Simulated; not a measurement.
Reactions of C2H8BClSi (`BC[SiH](C)Cl`).

Computed with an electronic-structure code on PBE0-D4/def2-TZVP structures; ΔE is electronic, products minus reactants. CCSD(T)/CBS adds triple-zeta CCSD(T) − MP2 to the extrapolated MP2 energy (def2 sets, frozen cores). This one scheme is used for every species. For Ge outer-core shells are correlated without core-valence functions, which leaves a few kJ/mol of doubt a bond. Scalar relativity is left out up to krypton. One conformer a species, not always the lowest.

| reaction | CCSD/CBS(def2) (kJ/mol) |
| --- | --- |
| `BC[SiH](C)Cl` + `BS` → `BS[SiH](C)Cl` + `BC` | -35 |
| `BC[SiH](C)Cl` + `O=COC=S` → `C[SiH](Cl)OC=S` + `BCC=O` | -64 |
| `BC[SiH](C)Cl` + `[CH3][GeH3]` → `B[CH2][GeH2][CH3]` + `C[SiH2]Cl` | 13 |
| `BC[SiH](C)Cl` + `N[SiH](N)O` → `CN[SiH](N)O` + `BC[SiH2]Cl` | 94 |

(1) Give the CCSD(T)/CBS values in the same order. (An estimate is asked.)

Largest T1 diagnostic: 0.018, for `O=COC=S`.

Answers

(1) The calculation gave: -36, -59, 12, 96 kJ/mol.

Wall-clock times of runs on species here: PBE0-D4/def2-TZVP vibrational analysis (9 runs), 8 s to 2.9 min each. They ran on 2 to 4 threads of various AMD EPYC and Arm Neoverse processors (where recorded). Some shared hosts; development build.
